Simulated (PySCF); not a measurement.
Results of a calculation; reference values are marked as such.
# CH6AlGeO3

The system: CH6AlGeO3, a small molecule (built as: Ge site whose three back bonds go to CH3, H, OAl(OH)2); neutral, doublet. The structure, one conformer, was relaxed in the gas phase by PBE0-D3(BJ)/def2-SVP. No frequency run checks that it is a minimum.

SMILES: [CH3][GeH][O][Al]([OH])[OH]

```xyz
12

Ge   -0.797   -1.630    0.474
C     0.858   -1.314    1.480
O    -0.885   -0.404   -0.815
Al   -0.502    1.240   -0.971
O     0.317    2.007    0.303
O    -0.905    2.136   -2.353
H    -0.787   -3.009   -0.255
H     0.874   -0.272    1.830
H     0.933   -1.998    2.337
H     1.720   -1.477    0.813
H     0.575    2.930    0.283
H    -1.362    1.766   -3.110
```
Atom numbers follow the order of the file, from 1.

EPR values by unrestricted B3LYP, IGLO-III on Al C O, def2-TZVP-core on Ge, pcH-1 on H (-core: s and p functions uncontracted, three tight s functions added).

Question: Predict g and the largest hyperfine couplings. Where does the spin sit?

Answer: g = 1.9945, 2.0021, 2.0142. The spin sits on Ge1 (76 %, bonded to 1 C + 1 O + 1 H) by Mulliken populations.
```csv
atom,isotope,isotropic (MHz),"dipolar, principal values (MHz)"
Ge1,73Ge,-252.2,"-58.5, 28.6, 29.9"
H7,1H,167.1,"-6.1, 1.0, 5.2"
C2,13C,57.1,"-8.4, -8.0, 16.4"
O3,17O,-26.8,"-29.9, 14.8, 15.1"
H10,1H,50.5,"-5.5, 0.9, 4.6"
H9,1H,-5.7,"-5.4, -1.8, 7.2"
```

Question: How do the isotropic couplings move with BHandHLYP?

Answer: Ge1 -252.2 to -268.9 MHz, H7 167.1 to 164.6 MHz, C2 57.1 to 59.6 MHz, O3 -26.8 to -31.4 MHz.

Hyperfine couplings lack scalar relativity, which matters from Cu on.

The 2 runs behind this took 6.7 min in all, one thread each of Arm Neoverse V1 on a shared host, launched as `OMP_NUM_THREADS=1 python cluster_run.py task.json out`.
